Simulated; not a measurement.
Results of a calculation; reference values are marked as such.
Excited configurations of neutral uranium: one electron is placed in a higher orbital outside [Rn] 5f3 7s2. The ground configuration is [Rn] 5f3 6d1 7s2. Level of theory: scalar-relativistic Kohn-Sham, PBEsol, spin-polarised, spherical densities, point nucleus; open shells are filled with parallel spins first (spin-orbit coupling, left out, can overturn this in heavy ions) (a radial shooting solver on a logarithmic mesh with Libxc functionals). Excitation = E - E(ground); binding = E(ion) - E, where the ion is the core of charge +1; n* = 1/sqrt(2 binding) in atomic units, and the quantum defect is n - n*.

outer orbital,excitation (eV),binding (eV),n*,quantum defect
6f,4.788,0.966,3.753,2.247
7p,1.786,3.969,1.852,5.148
7d,4.193,1.561,2.952,4.048
7f,5.073,0.681,4.469,2.531

The Delta-SCF ionisation energy is 5.754 eV (NIST Atomic Spectra Database: 6.194 eV, measured). Self-interaction in the functional shifts the binding energies and quantum defects, so they are the method's values and not measured ones. Open shells are spherical and high-spin; term and fine-structure splittings are not resolved. Spin-orbit splitting is averaged out at the scalar-relativistic level.

Timing: 6 timed runs behind this took 0.38 to 0.61 s of wall time each (median 0.44 s), on one thread (processor not recorded).
